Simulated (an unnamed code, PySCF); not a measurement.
Dimer: HF (SMILES F) (first 2 atoms) with CHF3 (SMILES FC(F)F); geometry from B3LYP-D3(BJ)/def2-TZVP.
(charge 0, multiplicity 1):
```xyz
7

F      0.250     0.233    -0.144
H     -0.025     0.914     0.423
F     -0.176     1.119     2.439
C      0.208    -0.056     3.004
F     -0.832    -0.539     3.687
F      1.202     0.207     3.855
H      0.526    -0.749     2.226
```

Quantity: the interaction energy.

Monomers are frozen at their geometry in the pair; levels with a basis set take the counterpoise correction.

Frozen-core correlation. CBS: X⁻³ extrapolation of the correlation energy, Hartree–Fock from the larger set.

The values were computed with the unnamed code; PySCF for the dispersion terms. Each number belongs to the level named beside it.

Costs are ratios of core time to PBE/def2-TZVPPD (roughly 8 s), for whole runs (searches for the state included, and forces where a run took them) on one shared machine, so rough; each difference counts from -12.9 kJ/mol (MP2/CBS(aug-cc-pVTZ, aug-cc-pVQZ) + ΔCCSD(T)/aug-cc-pVDZ, a level with limits of its own).

```csv
level,basis functions,cost
SVWN5/def2-TZVPPD,231,×0.7
revPBE/def2-TZVPPD,231,×0.9
PBE/def2-TZVPPD,231,×1
BLYP/def2-TZVPPD,231,×1
MP2/aug-cc-pVTZ,276,×1
B3LYP-D3(BJ)/def2-TZVPPD,231,×1
PBE0-D3(BJ)/def2-TZVPPD,231,×1
CAM-B3LYP-D3(BJ)/def2-TZVPPD,231,×2
B2PLYP/def2-TZVPPD,231,×3
MP2/aug-cc-pVQZ,492,×4
"MP2/CBS(aug-cc-pVTZ, aug-cc-pVQZ)",-,×5
CCSD(T)/aug-cc-pVDZ,133,×10
```

Each difference (kJ/mol): SVWN5/def2-TZVPPD -8.7; revPBE/def2-TZVPPD 9.2; PBE/def2-TZVPPD 2.4; BLYP/def2-TZVPPD 5.9; MP2/aug-cc-pVTZ 1.5; B3LYP-D3(BJ)/def2-TZVPPD 0.1; PBE0-D3(BJ)/def2-TZVPPD 0.2; CAM-B3LYP-D3(BJ)/def2-TZVPPD -1.7; B2PLYP/def2-TZVPPD 2.1; MP2/aug-cc-pVQZ 0.8; MP2/CBS(aug-cc-pVTZ, aug-cc-pVQZ) 0.5; CCSD(T)/aug-cc-pVDZ 1.9.
